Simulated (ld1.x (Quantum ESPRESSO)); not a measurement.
## Scattering properties, PAW potential for As

```json
{
 "Element": "arsenic",
 "Generator": "ld1.x (Quantum ESPRESSO) 7.5",
 "Type": "PAW",
 "Functional": "LDA (PZ)",
 "Relativity": "non-relativistic",
 "Frozen core": "[Ar] 3d10",
 "Valence charge": "5",
 "Reference configuration": "4s1.75 4p3.25",
 "Partial waves": "4s (bound): rcut 1.15, rcutus 1.55 bohr; 4s channel at 0.05 Ry: rcut 1.15, rcutus 1.55 bohr; 4p (bound): rcut 1.50, rcutus 1.80 bohr; 4p channel at 1.4 Ry: rcut 1.50, rcutus 1.80 bohr",
 "Local potential": "all-electron potential smoothed inside 1.40 bohr (lloc = -1)",
 "Core correction": "a·sin(br)/r model core inside 0.90 bohr",
 "Augmentation charge": "PSQ, inside the norm-conserving radii"
}
```

The phase is arctan(r·u′/u) with u = r·R(r), unwrapped; energies in Ry, scanned from -3 to 5 Ry. A pole is an energy at which the radial function vanishes at the test radius. The pseudo phase is shifted by a multiple of π to meet the all-electron one at the reference energy, and phase errors are pseudo minus all-electron; the curves can meet again beyond the range given. Levels narrower than the energy grid can be missing from the lists of poles.

Q: For each channel, where are the poles, and over which energies does the pseudopotential scatter like the atom?

A:

```tsv
channel	radius (bohr)	reference energy (Ry)	poles, all-electron	poles, pseudo	unbroken range about the reference energy with phases within 0.05 rad	phase error 1 Ry above the reference energy (rad)
s	1.96	-1.06	1.81	1.80, 2.37	below 2.3	-0.000
p	1.96	-0.41	3.31	3.30	the whole range	-0.000
```

Phases in the p channel:

| E (Ry) | all-electron | pseudo |
| --- | --- | --- |
| -3.00 | 1.195 | 1.194 |
| -2.76 | 1.171 | 1.170 |
| -2.52 | 1.142 | 1.141 |
| -2.28 | 1.107 | 1.106 |
| -2.04 | 1.064 | 1.063 |
| -1.80 | 1.010 | 1.009 |
| -1.56 | 0.940 | 0.940 |
| -1.32 | 0.847 | 0.847 |
| -1.08 | 0.719 | 0.719 |
| -0.84 | 0.540 | 0.540 |
| -0.60 | 0.292 | 0.292 |
| -0.36 | -0.028 | -0.028 |
| -0.12 | -0.372 | -0.372 |
| 0.12 | -0.671 | -0.671 |
| 0.36 | -0.896 | -0.896 |
| 0.60 | -1.057 | -1.057 |
| 0.84 | -1.173 | -1.173 |
| 1.08 | -1.258 | -1.258 |
| 1.32 | -1.323 | -1.323 |
| 1.56 | -1.375 | -1.375 |
| 1.80 | -1.417 | -1.417 |
| 2.04 | -1.451 | -1.451 |
| 2.28 | -1.480 | -1.480 |
| 2.52 | -1.506 | -1.506 |
| 2.76 | -1.528 | -1.528 |
| 3.00 | -1.548 | -1.548 |
| 3.24 | -1.566 | -1.566 |
| 3.48 | -1.583 | -1.583 |
| 3.72 | -1.598 | -1.599 |
| 3.96 | -1.613 | -1.614 |
| 4.20 | -1.627 | -1.629 |
| 4.44 | -1.641 | -1.643 |
| 4.68 | -1.655 | -1.658 |
| 4.92 | -1.669 | -1.672 |

The calculation behind this took 1.1 s of wall time on one thread (processor not recorded).
